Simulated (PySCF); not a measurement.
These 2 structures share the formula C2H5BBrP. Computed with PBE0-D3(BJ)/def2-SVP geometry optimisation, gas phase (PySCF). One conformer each; no zero-point energy, no entropy. No frequencies were run at this level. Point groups hold within 0.08 Å.

Question: Order them by energy at this level, lowest first, and give relative energies in kcal/mol.
A. `C#C[B@@H-]([PH3+])Br`
B. `[CH2:1]=[CH:2][B:3]([PH2:4])[Br:5]` with C1–C2–B3–P4 179°, C2–B3–P4–H -143° and -43°

Answer: B (0.0), A (35.0).

```
              SMILES       E (Eh)  E rel (kcal/mol)  dipole (D)  point group     A, B, C (MHz)
           C=CB(P)Br  -3018.55112               0.0        1.74            –  2497, 1862, 1074
C#C[B@@H-]([PH3+])Br  -3018.49542              35.0        5.33           C1  2781, 1637, 1089
```

How do the relative energies change in single points at PBE0/pcSseg-2 (no added dispersion term) on the same geometries?

```csv
SMILES,PBE0-D3(BJ)/def2-SVP (kcal/mol),PBE0/pcSseg-2 (kcal/mol),shift
C=CB(P)Br,0.0,0.0,0.0
C#C[B@@H-]([PH3+])Br,35.0,31.9,-3.1
```

Each column counts from its own lowest isomer. The order is unchanged; the largest shift is 3.1 kcal/mol.

Wall-clock times with 10 atoms in the input: PBE0-D3(BJ)/def2-SVP geometry optimisation (2 runs), 33 to 41 s each; PBE0/pcSseg-2 NMR shielding (2 runs), 36 to 58 s each. They ran on one thread of Arm Neoverse N1 or Arm Neoverse V1 (where recorded). The times give a sense of scale, and aren't a controlled comparison. Some hosts were shared with other jobs, which can slow a run.
